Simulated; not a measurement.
Ionisation ladder of einsteinium, from Es XLV to Es LXVI. Each ion is in the ground configuration listed by NIST, and IE = E(next ion) - E(this ion). Calculated with a radial shooting solver on a logarithmic mesh with Libxc functionals: Dirac Kohn-Sham, PBE, spin-unpolarised, spherical densities, point nucleus; open shells are shared between the two j in proportion to 2j + 1.

Es XLV: configuration [Kr] 4d10 4f9; E (hartree) -32856.5269; IE, Delta-SCF (eV) 2213.2; -e(HOMO) (eV) 2164.8; HOMO 4f7/2; IE, NIST (eV) 2130; kind theory; error (eV) +83.2
Es XLVI: configuration [Kr] 4d10 4f8; E (hartree) -32775.1936; IE, Delta-SCF (eV) 2292.4; -e(HOMO) (eV) 2243.3; HOMO 4f7/2; IE, NIST (eV) 2220; kind theory; error (eV) +72.4
Es XLVII: configuration [Kr] 4d10 4f7; E (hartree) -32690.9494; IE, Delta-SCF (eV) 2372.6; -e(HOMO) (eV) 2322.8; HOMO 4f7/2; IE, NIST (eV) 2300; kind theory; error (eV) +72.6
Es XLVIII: configuration [Kr] 4d10 4f6; E (hartree) -32603.7568; IE, Delta-SCF (eV) 2453.9; -e(HOMO) (eV) 2403.4; HOMO 4f7/2; IE, NIST (eV) 2410; kind theory; error (eV) +43.9
Es XLIX: configuration [Kr] 4d10 4f5; E (hartree) -32513.5784; IE, Delta-SCF (eV) 2536.1; -e(HOMO) (eV) 2484.9; HOMO 4f7/2; IE, NIST (eV) 2490; kind theory; error (eV) +46.1
Es L: configuration [Kr] 4d10 4f4; E (hartree) -32420.3772; IE, Delta-SCF (eV) 2619.4; -e(HOMO) (eV) 2567.5; HOMO 4f7/2; IE, NIST (eV) 2580; kind theory; error (eV) +39.4
Es LI: configuration [Kr] 4d10 4f3; E (hartree) -32324.1165; IE, Delta-SCF (eV) 2703.6; -e(HOMO) (eV) 2651.0; HOMO 4f7/2; IE, NIST (eV) 2680; kind theory; error (eV) +23.6
Es LII: configuration [Kr] 4d10 4f2; E (hartree) -32224.7599; IE, Delta-SCF (eV) 2788.9; -e(HOMO) (eV) 2735.5; HOMO 4f7/2; IE, NIST (eV) 2760; kind theory; error (eV) +28.9
Es LIII: configuration [Kr] 4d10 4f1; E (hartree) -32122.2713; IE, Delta-SCF (eV) 2875.1; -e(HOMO) (eV) 2821.0; HOMO 4f7/2; IE, NIST (eV) 2850; kind theory; error (eV) +25.1
Es LIV: configuration [Kr] 4d10; E (hartree) -32016.6151; IE, Delta-SCF (eV) 3329.0; -e(HOMO) (eV) 3256.3; HOMO 4d5/2; IE, NIST (eV) 3294; kind theory; error (eV) +35.0
Es LV: configuration [Kr] 4d9; E (hartree) -31894.2771; IE, Delta-SCF (eV) 3409.4; -e(HOMO) (eV) 3336.1; HOMO 4d5/2; IE, NIST (eV) 3370; kind theory; error (eV) +39.4
Es LVI: configuration [Kr] 4d8; E (hartree) -31768.9821; IE, Delta-SCF (eV) 3490.5; -e(HOMO) (eV) 3416.4; HOMO 4d5/2; IE, NIST (eV) 3449; kind theory; error (eV) +41.5
Es LVII: configuration [Kr] 4d7; E (hartree) -31640.7092; IE, Delta-SCF (eV) 3572.1; -e(HOMO) (eV) 3497.3; HOMO 4d5/2; IE, NIST (eV) 3535; kind theory; error (eV) +37.1
Es LVIII: configuration [Kr] 4d6; E (hartree) -31509.4376; IE, Delta-SCF (eV) 3654.2; -e(HOMO) (eV) 3578.8; HOMO 4d5/2; IE, NIST (eV) 3616; kind theory; error (eV) +38.2
Es LIX: configuration [Kr] 4d5; E (hartree) -31375.1467; IE, Delta-SCF (eV) 3736.9; -e(HOMO) (eV) 3660.8; HOMO 4d5/2; IE, NIST (eV) 3694; kind theory; error (eV) +42.9
Es LX: configuration [Kr] 4d4; E (hartree) -31237.8166; IE, Delta-SCF (eV) 3820.2; -e(HOMO) (eV) 3743.3; HOMO 4d5/2; IE, NIST (eV) 3866; kind theory; error (eV) -45.8
Es LXI: configuration [Kr] 4d3; E (hartree) -31097.4276; IE, Delta-SCF (eV) 3903.9; -e(HOMO) (eV) 3826.4; HOMO 4d5/2; IE, NIST (eV) 3947; kind theory; error (eV) -43.1
Es LXII: configuration [Kr] 4d2; E (hartree) -30953.9605; IE, Delta-SCF (eV) 3988.2; -e(HOMO) (eV) 3910.0; HOMO 4d5/2; IE, NIST (eV) 4038; kind theory; error (eV) -49.8
Es LXIII: configuration [Kr] 4d1; E (hartree) -30807.3969; IE, Delta-SCF (eV) 4072.9; -e(HOMO) (eV) 3994.0; HOMO 4d5/2; IE, NIST (eV) 4120; kind theory; error (eV) -47.1
Es LXIV: configuration [Kr]; E (hartree) -30657.7191; IE, Delta-SCF (eV) 4620.0; -e(HOMO) (eV) 4423.1; HOMO 4p3/2; IE, NIST (eV) 4456; kind theory; error (eV) +164.0
Es LXV: configuration [Ar] 3d10 4s2 4p5; E (hartree) -30487.9389; IE, Delta-SCF (eV) 4705.1; -e(HOMO) (eV) 4506.6; HOMO 4p3/2; IE, NIST (eV) 4537; kind theory; error (eV) +168.1
Es LXVI: configuration [Ar] 3d10 4s2 4p4; E (hartree) -30315.0306; IE, Delta-SCF (eV) 4790.4; -e(HOMO) (eV) 4590.4; HOMO 4p3/2; IE, NIST (eV) 4620; kind theory; error (eV) +170.4

Reference values: NIST Atomic Spectra Database (exp. = measured, semi-emp. = semi-empirical, theory = theoretical value adopted there). The ionisation energy per charge of the ion left behind rises most, in proportion, at Es LIV ([Kr] 4d10), from 54.246 to 61.648 eV. Spin polarisation and multiplet splitting are left out, so open shells lie too high by an amount that depends on their filling. Sharing an open shell by 2j + 1 raises it above the true ground level by a part of the spin-orbit splitting, which enters the differences from NIST.

Beside tabulated values, note that spin-unpolarised runs miss the spin-polarisation part of the exchange energy of open shells.

Time and hardware: 23 timed runs behind this took 0.1 to 0.14 s of wall time each (median 0.12 s), on one thread (processor not recorded).
